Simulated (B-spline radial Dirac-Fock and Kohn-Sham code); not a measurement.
# Two-hole binding energies of Pa³⁺

System: Pa³⁺ in the configuration [Rn] 5f2, inside a Watson sphere of charge -3 and radius 2 Å (a model of the Madelung potential; inside it an electron's potential energy is raised by 21.6 eV).

The computed values come from an atomic code on a B-spline grid: ΔSCF Dirac-Fock with Breit, self-energy and vacuum polarisation, finite nucleus, configuration average. U is the two-hole binding energy less the two single-hole energies, the effective repulsion of the holes after relaxation. Each two-hole energy is an average over J within one jj subconfiguration.

```tsv
holes	E(a) (eV)	E(b) (eV)	E(ab) (eV)	U (eV)
1s⁻²	112601.1	112601.1	227186.6	1984.4
1s⁻¹ 2p3/2⁻¹	112601.1	16738.0	129781.8	442.7
1s⁻¹ 3p1/2⁻¹	112601.1	5018.5	117805.5	186.0
1s⁻¹ 3d3/2⁻¹	112601.1	3617.8	116360.2	141.3
2s⁻¹ 3p1/2⁻¹	21121.6	5018.5	26277.6	137.5
2p3/2⁻¹ 3d3/2⁻¹	16738.0	3617.8	20494.3	138.5
3d3/2⁻²	3617.8	3617.8	7338.3	102.7
3d3/2⁻¹ 3d5/2⁻¹	3617.8	3450.7	7170.4	101.9
3d5/2⁻²	3450.7	3450.7	7000.2	98.9
4d3/2⁻¹ 4d5/2⁻¹	759.1	719.0	1517.1	39.0
4f5/2⁻¹ 4f7/2⁻¹	375.0	365.1	780.3	40.3
5p1/2⁻²	255.4	255.4	534.5	23.8
5d3/2⁻²	107.7	107.7	?	?
5d5/2⁻²	100.3	100.3	219.4	18.8
```

Task: Give the missing two-hole energy and U.

Result: E(ab) = 234.6 eV and U = 19.1 eV.
